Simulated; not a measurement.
Start from `C=CSCC` and change one atom or group to get `C=CS[SiH2]N`.

PBE0-D4/def2-TZVP geometries, multiplicity 1. Each molecule was computed in one conformer, which needn't be the lowest.

| property | `C=CSCC` |
| --- | --- |
| HOMO–LUMO gap (B3LYP/def2-TZVPP) / eV | 5.90 |
| size of the dipole moment (PBE/def2-TZVPP) / D | 1.17 |
| HOMO–LUMO gap (ωB97M-V/def2-TZVPP) / eV | 10.45 |
| LUMO energy (PBE/def2-TZVPP) / eV | -0.79 |
| HOMO–LUMO gap (PBE/def2-TZVPP) / eV | 4.32 |
| size of the dipole moment (ωB97M-V/def2-TZVPP) / D | 1.17 |

(1) What does the change do to each property? (Best estimate.)

Answers

(1) Computed: 
```csv
property,`C=CS[SiH2]N`,shift
HOMO–LUMO gap (B3LYP/def2-TZVPP) / eV,5.92,0.02
size of the dipole moment (PBE/def2-TZVPP) / D,1.92,0.75
HOMO–LUMO gap (ωB97M-V/def2-TZVPP) / eV,10.50,0.05
LUMO energy (PBE/def2-TZVPP) / eV,-1.16,-0.37
HOMO–LUMO gap (PBE/def2-TZVPP) / eV,4.31,-0.01
size of the dipole moment (ωB97M-V/def2-TZVPP) / D,1.94,0.77
```

Dipoles are sizes alone; their direction can turn.

B3LYP here is the variant with VWN-RPA as its local correlation; programs differ in this.

Positive LUMOs are unbound, so they and the gaps depend on the basis.

Wall-clock times of runs on species here: PBE0-D4/def2-TZVP relaxation (2 runs), 33 to 52 s each. They ran on 2 to 4 threads of AMD EPYC 7R13 or Arm Neoverse V1, plus one NVIDIA H100 GPU for one of the runs. Shared hosts and GPUs; development build.
